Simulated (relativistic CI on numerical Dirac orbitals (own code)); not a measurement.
**Slater and spin-orbit integrals, Rf XXIV**

These numbers are calculated, not measured: Dirac-Coulomb-Breit CI, KLI orbitals optimised for each configuration, model QED, unscaled Slater integrals (own radial code, finite nucleus).

Slater integrals F^k, G^k are unscaled and averaged over j, outside the closed core [Xe] 4f14; ζ comes from projecting the Hamiltonian with its Breit term on Σ l·s of the shell.

- 5d¹⁰5f6s²: ζ(5f) = 10697 cm⁻¹; <r>(5f) = 0.7104, <r^2>(5f) = 0.5731 (bohr units).
- 5d¹⁰5f²6s: F^2(5f,5f) = 144140, F^4(5f,5f) = 98038, F^6(5f,5f) = 73738, ζ(5f) = 10541, G^3(5f,6s) = 54138 cm⁻¹; <r>(5f) = 0.713, <r^2>(5f) = 0.5772, <r>(6s) = 0.935, <r^2>(6s) = 0.9692 (bohr units).
- 5d¹⁰5f6s6p: ζ(5f) = 10845, G^3(5f,6s) = 53837, F^2(5f,6p) = 94534, G^2(5f,6p) = 40397, G^4(5f,6p) = 34568, G^1(6s,6p) = 124650, ζ(6p) = 253100 cm⁻¹; <r>(5f) = 0.7091, <r^2>(5f) = 0.571, <r>(6s) = 0.9328, <r^2>(6s) = 0.9647, <r>(6p) = 1.034, <r^2>(6p) = 1.189 (bohr units).

Averages of the first 10 configurations, taken without configuration mixing, which lowers the lowest level and can move excited configurations by several eV; other configurations of the list can lie among them:

```csv
Configuration,Parity,States,Average energy above the lowest level (eV)
5d¹⁰5f6s²,odd,14,2.9
5d¹⁰5f²6s,even,182,13.2
5d¹⁰5f6s6p,even,168,70.6
5d¹⁰6s²6p,odd,6,60.6
5d¹⁰5f6s6d,odd,280,150.4
5d¹⁰6s6p²,even,30,130.6
5d¹⁰6s²5g,even,18,168.8
5d⁹5f²6s²,even,910,180.0
5d¹⁰5f²6d,even,910,160.9
5d¹⁰5f6s6f,even,392,224.7
```

Time and hardware: the run behind this took 1.3 s on one thread of Intel Xeon 6975P-C (Granite Rapids). The host was shared with other jobs.
